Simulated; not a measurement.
**Which isomer of ClH3OSiSn gives these data?**

These gas-phase data were calculated for one isomer of ClH3OSiSn at PBE0-D3(BJ)/def2-SVP (harmonic, unscaled wavenumbers; equilibrium rotational constants with average atomic masses):

- rotational constants: 5.259, 0.9274, 0.7959 GHz
- all wavenumbers above 1500 cm⁻¹: 2262, 2260, 1706

Candidates:

(1) `Cl[SiH2][O][SnH]`, a singlet
(2) `[SiH3][O][Sn][Cl]`, a singlet

Question: Which structure fits?

Answer: Candidate (1). The band at 1706 cm⁻¹ lies where the Sn–H stretch is expected; (2) has no mode between 1650 and 2000 cm⁻¹.

The same quantities for all candidates:

```
     rotational constants (GHz)  wavenumbers above 1500 cm⁻¹  E above the lowest, PBE0-D3(BJ)/def2-SVP (kcal/mol)
(1)       5.259, 0.9274, 0.7959             2262, 2260, 1706                                                 13.0
(2)         2.901, 1.556, 1.025             2236, 2227, 2227                                                  0.0
```

Each candidate is one conformer. Atoms past krypton carry core potentials. Programs: an electronic-structure code.

Cost: 4 timed runs behind this (inputs of 7 atoms) needed 89 s to 2.9 min of wall time each, on one thread of Intel Xeon Platinum 8259CL (Skylake/Cascade Lake). The hosts were shared, and the program was a development build.
